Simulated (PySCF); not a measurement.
C2H8FNSi, SMILES C[C@@H](N)[SiH2]F.

Geometry optimised at TPSSh-D3(BJ)/def2-SVP. The structure was generated by enumeration; whether it is a known compound was not checked. One conformer was computed; it need not be the lowest.

Two levels are set side by side: TDDFT-PBE/def2-SVPD (PySCF) and TDDFT-B3LYP/def2-SVPD (PySCF). Vertical, same geometry. The lowest singlet is HOMO→LUMO 100 % with PBE and HOMO→LUMO 96 % with the other functional; states are paired by order. Differences are taken from unrounded values.

| quantity | TDDFT-B3LYP | TDDFT-PBE | TDDFT-PBE minus TDDFT-B3LYP |
|---|---|---|---|
| lowest singlet excitation (eV) | 5.91 | 5.05 | -0.86 |
| lowest triplet excitation (TDA) (eV) | 5.73 | 4.93 | -0.80 |

Functionals without exact exchange tend to place singlet excitations lower, as here. Differences between two approximate levels are no errors against the true value.

Rough cost on one machine, each run with all the roots and properties that it gave: TDDFT-B3LYP against TDDFT-PBE about 3 times.
